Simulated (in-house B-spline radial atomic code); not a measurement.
The outermost shell (largest non-relativistic mean radius) with and without relativity; Dirac values are averaged over j. Computed with a radial B-spline atomic code at the basis-set limit: non-relativistic Hartree-Fock and Dirac-Hartree-Fock, averages of the configuration (point nuclei without relativity, finite nuclei with it).

For ions that NIST doesn't list, the configuration is carried over from the isoelectronic series.

```csv
ion,configuration,outermost shell,radius non-relativistic (bohr),radius Dirac (bohr),radius change (%),level non-relativistic (eV),level Dirac (eV),spin-orbit splitting (eV)
C2+,[He] 2s2,2s,1.3719,1.3713,-0.049719,-46.097,-46.118,-
F2+,[He] 2s2 2p3,2s,0.91922,0.91804,-0.12886,-79.768,-79.881,-
Co2+,[Ar] 3d7,?,?,?,?,?,?,?
Ru2+,[Kr] 4d6,4d,1.4997,1.5136,0.92705,-30.681,-30.216,0.37471
Pm2+,[Xe] 4f5,5p,1.7357,1.6947,-2.3615,-40.288,-41.338,3.5231
At2+,[Xe] 4f14 5d10 6s2 6p3,?,?,?,?,?,?,?
Ts2+,[Rn] 5f14 6d10 7s2 7p3,7p,2.7152,2.5152,-7.3691,-24.488,-26.578,10.8
```

Task: Fill in the row of Co2+.

Result: outermost shell: 3d; radius non-relativistic (bohr): 0.99706; radius Dirac (bohr): 1.0016; radius change (%): 0.45555; level non-relativistic (eV): -36.562; level Dirac (eV): -36.295; spin-orbit splitting (eV): 0.21386.

Task: Fill in the row of At2+.

Result: outermost shell: 6p; radius non-relativistic (bohr): 2.4455; radius Dirac (bohr): 2.3609; radius change (%): -3.4597; level non-relativistic (eV): -26.802; level Dirac (eV): -27.466; spin-orbit splitting (eV): 3.9399.

Timing: 14 timed runs behind this needed 0.02 to 2.4 s of wall time each (median 0.26 s), on one thread (processor not recorded).
